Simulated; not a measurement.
Species: W VII. Configuration: [Kr] 4d10 4f14 5s2 5p5 5d1 (not the ground configuration). Method: scalar-relativistic Kohn-Sham, LDA (Slater exchange, Perdew-Wang correlation), spin-polarised, spherical densities, finite nucleus; open shells are filled with parallel spins first (spin-orbit coupling, left out, can overturn this in heavy ions); Fermi nuclear charge, rms radius 5.3658 fm; computed with a radial shooting solver on a logarithmic mesh with Libxc functionals.

Unscreened Slater integrals over Kohn-Sham orbitals (hartree). They are taken over the spin-up orbitals.

\begin{tabular}{lr}
integral & value \\ \hline
F0(5d,5d) & 0.59832 \\
F2(5d,5d) & 0.32181 \\
F4(5d,5d) & 0.21738 \\
F0(5d,4f) & 0.75261 \\
F2(5d,4f) & 0.19778 \\
F4(5d,4f) & 0.097058 \\
G1(5d,4f) & 0.077033 \\
G3(5d,4f) & 0.069459 \\
G5(5d,4f) & 0.054778 \\
F0(5d,5p) & 0.66129 \\
F2(5d,5p) & 0.33992 \\
G1(5d,5p) & 0.41166 \\
G3(5d,5p) & 0.25808 \\
F0(5d,5s) & 0.68751 \\
G2(5d,5s) & 0.27601 \\
F0(4f,4f) & 1.5356 \\
F2(4f,4f) & 0.74373 \\
F4(4f,4f) & 0.46939 \\
F6(4f,4f) & 0.33848 \\
F0(4f,5p) & 0.92059 \\
F2(4f,5p) & 0.30193 \\
G2(4f,5p) & 0.13258 \\
G4(4f,5p) & 0.10808 \\
F0(4f,5s) & 1.0207 \\
G3(4f,5s) & 0.16201 \\
F0(5p,5p) & 0.75836 \\
F2(5p,5p) & 0.41248 \\
F0(5p,5s) & 0.80364 \\
G1(5p,5s) & 0.54101 \\
F0(5s,5s) & 0.86148 \\
\end{tabular}

Derived for the open shells (J is the average intra-shell exchange parameter used in DFT+U). 5p: J = F2/5 = 0.08250 hartree. 5d: Racah B = F2/49 - 5 F4/441 = 0.004103 hartree, C = 35 F4/441 = 0.01725 hartree, C/B = 4.20, F4/F2 = 0.675, J = (F2 + F4)/14 = 0.03851 hartree.

Time and hardware: the calculation behind this took 0.2 s (wall time) on one thread (processor not recorded).
